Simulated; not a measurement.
The same ligand exchange along the group O, S, Se.

Isolated molecules relaxed with PBE0-D4/def2-TZVP; ΔE leaves out vibrations. CCSD(T)/CBS adds triple-zeta CCSD(T) − MP2 to the extrapolated MP2 energy (def2 sets, frozen cores). This one scheme is used for every species. Functionals use def2-TZVPP. For Br, Se outer-core shells are correlated without core-valence functions, which leaves a few kJ/mol of doubt a bond. Scalar relativity is left out up to krypton. One conformer a species, not always the lowest.

```json
{"reaction": "`C[Si](O)(F)Cl` + HBr → `C[Si](F)(Cl)Br` + H₂O", "revPBE-D4 (kJ/mol)": "13", "MP2/CBS(def2) (kJ/mol)": "11", "RPA@PBE/def2-TZVPP (kJ/mol)": "28"}
{"reaction": "`C[Si](F)(S)Cl` + HBr → `C[Si](F)(Cl)Br` + H₂S", "revPBE-D4 (kJ/mol)": "-29", "MP2/CBS(def2) (kJ/mol)": "-38", "RPA@PBE/def2-TZVPP (kJ/mol)": "-33"}
{"reaction": "`C[Si](F)(Cl)[SeH]` + HBr → `C[Si](F)(Cl)Br` + H₂Se", "revPBE-D4 (kJ/mol)": "-29", "MP2/CBS(def2) (kJ/mol)": "-34", "RPA@PBE/def2-TZVPP (kJ/mol)": "-32"}
```

(1) Give the CCSD(T)/CBS values in the same order. (An estimate is asked.)

Largest T1 diagnostic: 0.011, for `C[Si](F)(S)Cl`.

## Answers

(1) The program gave: 18, -36, -33 kJ/mol.

Wall-clock times of runs on species here (2 to 9 atoms): revPBE-D4/def2-TZVPP single point (8 runs), 0.15 to 4.1 s each; CCSD(T)/def2-TZVPP single point (8 runs), 0.3 s to 7.1 min each. They ran on 2 to 4 threads of AMD EPYC 7R13 or Arm Neoverse N1 (where recorded). Some hosts were shared, and the program was a development build.
